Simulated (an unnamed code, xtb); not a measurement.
# Isomers of C4H3FO2Se in order of energy

4 gas-phase structures of C4H3FO2Se, from a drawn sample of its isomers (lower ones may exist). Each was relaxed with GFN2-xTB; where two conformers were screened, the lower at r2SCAN-D4/def2-SVP is listed:

A. `O=CC1=C(F)[Se]CO1`, a singlet
B. `O=C[C@@H]1OC=C(F)[Se]1`, a singlet
C. `O=C1C=C(F)[Se]CO1`, a singlet
D. `O=C1C[Se]C(F)=CO1`, a singlet

Task: Estimate their order in r2SCAN-D4/def2-SVP energy at these geometries, lowest first.

Result: Calculated order at r2SCAN-D4/def2-SVP: C (0.000), D (0.261), A (1.188), B (1.415) eV.

Energies above the lowest of each column, in eV; the last columns are at B3LYP-D3(BJ)/def2-SVP geometries and were run for some of them only (a dash: not run or not comparable):

```tsv
structure	GFN2-xTB	HF/STO-3G	r2SCAN-D4/def2-SVP	B3LYP-D3(BJ)/def2-SVP	CCSD(T)/def2-SVP + ΔMP2/def2-TZVPP
C	0.000	0.000	0.000	0.000	0.000
D	0.015	0.033	0.261	0.201	0.200
A	0.845	0.558	1.188	1.093	1.058
B	0.960	1.011	1.415	–	–
```

Every level run on C puts it lowest or level with the lowest. Flexible structures stand in one conformer each, not always the lowest. Frequencies (GFN2-xTB) were run for A, C, D alone. ΔMP2 is the change of the MP2 energy from the smaller to the larger basis.

Over these structures GFN2-xTB departs from r2SCAN-D4/def2-SVP by 0.138 eV on average once a common shift is removed. The r2SCAN-D4/def2-SVP energy: about 1.3 s on a shared host (unnamed code).

Hardware for the timed runs behind this: 4 threads of Intel Xeon Platinum 8488C (Sapphire Rapids). The machines were shared, and the unnamed code was a development build.
